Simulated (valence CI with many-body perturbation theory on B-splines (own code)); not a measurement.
## Ts³⁵⁺: magnetic and hyperfine properties of the levels

Computed by valence CI with perturbative core correlation (CI+MBPT): four valence electrons over a frozen Dirac-Fock core [Xe] 4f14 5d10, a basis of 8 s, 8 p, 9 d, 9 f, 6 g, 3 h, 2 i functions for each j, with the one-electron correlation potential Σ1, the two-electron term Σ2, the three-electron term Σ3, Breit, model QED; selected CI, second order for the rest, scaled by the run's own slope (own B-spline code, finite nucleus).

The last digits are not significant, and no measured levels were compared; by estimate large intervals hold to a few tenths of a per cent, small ones and those within an open d or f shell to about a per cent. Core correlation moves these levels by up to 15000 cm⁻¹, and in measured spectra 5 to 20 % of such shifts remained as error; rates that hang on mixing are uncertain with them. The start configuration was taken from a lighter ion of the sequence.

A/g_I is the dipole constant over the nuclear g factor μ/I (μ in nuclear magnetons, uniformly magnetised nucleus), B/Q the quadrupole constant per barn. Both hold the static response of the core; the bare values leave it out. Large factors of s and p1/2 electrons are usually good to 5 to 10 %; those of open d and f shells near neutrality can be off by tens of per cent, and small factors of p3/2, d and f electrons come from cancelling terms and can be off by a factor of two or in sign, in half-filled shells by more. B is blank for J = 1/2, where it vanishes, and for nearly pure S terms. Energies count from the lowest level. Levels with J = 0 are left out.

Levels are named by their leading jj configuration (3d3/2^4 stands for four electrons in 3d with j = 3/2), which in mixed levels can hold well under half, so a name can repeat and another be missing. Letters in brackets count levels of one name in rising energy.

| Level | E (cm⁻¹) | g | A/g_I (MHz) | A/g_I bare | B/Q (MHz/b) | B/Q bare |
| --- | --- | --- | --- | --- | --- | --- |
| (5f5/2^4) J=4 | 0.0 | 0.780 | 8820 | 7790 | -7550 | -5710 |
| (5f5/2^4) J=2 | 21994 | 0.854 | 7640 | 7920 | 6380 | 4940 |
| (5f5/2^3 5f7/2) J=5 [a] | 79703 | 0.946 | 5710 | 6100 | -5220 | -4040 |
| (5f5/2^3 5f7/2) J=4 [a] | 92826 | 0.953 | 5520 | 6480 | -7240 | -5260 |
| (5f5/2^3 5f7/2) J=1 [a] | 97072 | 0.263 | 18700 | 14600 | 1520 | 1070 |
| (5f5/2^3 5f7/2) J=6 [a] | 101700 | 0.969 | 5260 | 6100 | -34.2 | -236 |
| (5f5/2^3 5f7/2) J=3 [a] | 104690 | 0.951 | 5650 | 6630 | -6900 | -5000 |
| (5f5/2^3 5f7/2) J=2 [a] | 105570 | 0.781 | 8890 | 8260 | -3310 | -2250 |
| (5f5/2^3 5f7/2) J=7 | 105870 | 0.984 | 4930 | 6030 | 5560 | 3700 |
| (5f5/2^3 5f7/2) J=3 [b] | 108190 | 1.073 | 3480 | 4930 | 7930 | 5850 |
| (5f5/2^3 5f7/2) J=8 | 108800 | 0.995 | 4750 | 5990 | 11400 | 7710 |
| (5f5/2^3 5f7/2) J=2 [b] | 115370 | 1.304 | -1010 | 2840 | -2780 | -2530 |
| (5f5/2^3 5f7/2) J=5 [b] | 124560 | 1.051 | 3670 | 5240 | 1890 | 688 |
| (5f5/2^3 5f7/2) J=4 [b] | 136740 | 1.113 | 2520 | 4570 | 10900 | 7580 |
| (5f5/2^3 5f7/2) J=1 [b] | 145920 | 1.496 | -4400 | -625 | 2820 | 1970 |
| (5f5/2^3 5f7/2) J=4 [c] | 157080 | 1.087 | 3010 | 4920 | 2470 | 1510 |
| (5f5/2^3 5f7/2) J=6 [b] | 160520 | 1.050 | 3720 | 5420 | 11400 | 7720 |
| (5f5/2^3 6s) J=4 | 160560 | 0.686 | -304000 | -290000 | 1080 | 906 |
| (5f5/2^3 5f7/2) J=5 [c] | 169510 | 1.111 | 2560 | 4980 | 17100 | 12300 |
| (5f5/2^3 5f7/2) J=3 [c] | 169710 | 1.145 | 1880 | 4090 | 1680 | 926 |
| (5f5/2^3 5f7/2) J=2 [c] | 169870 | 1.259 | -139 | 2590 | 7760 | 5610 |
| (5f5/2^2 5f7/2^2) J=6 [a] | 173240 | 1.015 | 4460 | 5240 | -2620 | -2010 |
| (5f5/2^3 6s) J=5 | 174430 | 0.952 | 303000 | 290000 | 760 | 656 |
| (5f5/2^2 5f7/2^2) J=7 [a] | 185450 | 1.049 | 3760 | 5140 | 1260 | 605 |
| (5f5/2^2 5f7/2^2) J=8 [a] | 191450 | 1.063 | 3500 | 5130 | 5890 | 3670 |
| (5f5/2^2 5f7/2^2) J=4 [a] | 191940 | 1.002 | 4630 | 5890 | -7160 | -5010 |
| (5f5/2^2 5f7/2^2) J=5 [a] | 193750 | 1.078 | 3310 | 4620 | -2130 | -1900 |
| (5f5/2^3 6s) J=1 | 193800 | 0.440 | -768000 | -734000 | -151 | -137 |
| (5f5/2^2 5f7/2^2) J=2 [a] | 195270 | 0.974 | 5230 | 6010 | 1960 | 1200 |
| (5f5/2^2 5f7/2^2) J=3 [a] | 197180 | 0.960 | 5520 | 6110 | -5410 | -3930 |
| (5f5/2^3 6s) J=2 [a] | 199500 | 1.156 | 747000 | 714000 | 995 | 711 |
| (5f5/2^2 5f7/2^2) J=1 | 201740 | 1.013 | 4250 | 5690 | -921 | -770 |
| (5f5/2^2 5f7/2^2) J=2 [b] | 203110 | 1.307 | -963 | 1920 | 552 | 377 |
| (5f5/2^2 5f7/2^2) J=9 | 206960 | 1.034 | 4050 | 5360 | 16100 | 11500 |
| (5f5/2^2 5f7/2^2) J=4 [b] | 207740 | 1.205 | 935 | 3140 | 3040 | 1750 |
| (5f5/2^2 5f7/2^2) J=8 [b] | 209030 | 1.013 | 4440 | 5540 | 8390 | 6240 |
| (5f5/2^2 5f7/2^2) J=2 [c] | 212340 | 0.745 | 9380 | 9070 | 81.9 | 437 |
| (5f5/2^2 5f7/2^2) J=5 [b] | 212390 | 1.038 | 3950 | 5590 | -2420 | -1770 |

Run time: the calculation behind this needed 5.6 min (wall time) on one thread of Intel Xeon at 2.3 GHz. The host was shared with other jobs, which can slow a run.
